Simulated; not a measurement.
**Pulling the pair apart**

The pair of Li⁺ (SMILES [Li+], atom 1) and C₂H₄O (SMILES CC=O, atoms 2–8), both closed shells, in one local arrangement (a lower one may exist), relaxed at PBE0-D4/def2-TZVP:

```
8
angstrom
Li 0.0665 0.3421 -3.0884
C -0.3533 -0.3783 0.8689
C 0.4151 0.3628 -0.1371
O 0.2146 0.3046 -1.3409
H -1.1339 -0.9960 0.4305
H -0.7776 0.3395 1.5814
H 0.3420 -0.9881 1.4584
H 1.2264 1.0135 0.2271
```

C₂H₄O is shifted rigidly along the line between the mean atom positions of the two fragments (negative: closer). Counterpoise interaction energies in kJ/mol. Computed with an electronic-structure code (basis: def2-TZVPPD); correlated methods freeze the cores. The outer core shell of Li, Na, Mg and K is correlated.

| shift (Å) | MP2 | PBE-D4 | wB97M-V |
| --- | --- | --- | --- |
| -0.18 | -148.0 | -162.4 | -165.2 |
| -0.09 | -162.0 | -175.0 | -177.5 |
| 0.00 | -167.2 | -179.1 | -181.3 |
| 0.09 | -166.9 | -177.8 | -179.6 |
| 0.21 | -160.7 | -170.3 | -171.8 |
| 0.44 | -141.8 | -149.8 | -150.5 |
| 0.88 | -104.5 | -112.5 | -110.1 |
| 1.75 | -59.1 | -62.6 | -62.0 |

What does CCSD(T) give at these shifts? (Judge from chemistry; the value comes from the calculation.)

By the calculation: -151.0, -164.6, -169.5, -168.8, -162.2, -142.7, -104.9, -59.2 kJ/mol. For zero shift, CCSD(T) at an estimated basis limit (MP2 extrapolated from triple and quadruple zeta, plus CCSD(T) − MP2 in triple zeta) gives -174.3 kJ/mol. These are counterpoise interaction energies, counted from the two frozen fragments.

No T1 diagnostic of these runs exceeds 0.015.

For scale, one of the runs: CCSD(T)/def2-TZVPPD, 204 basis functions (an equivalent command: `dft run in.yaml --threads 2`). The run took 40 s on 2 CPU threads (shared host), with 2.8 GiB of host memory at its peak.
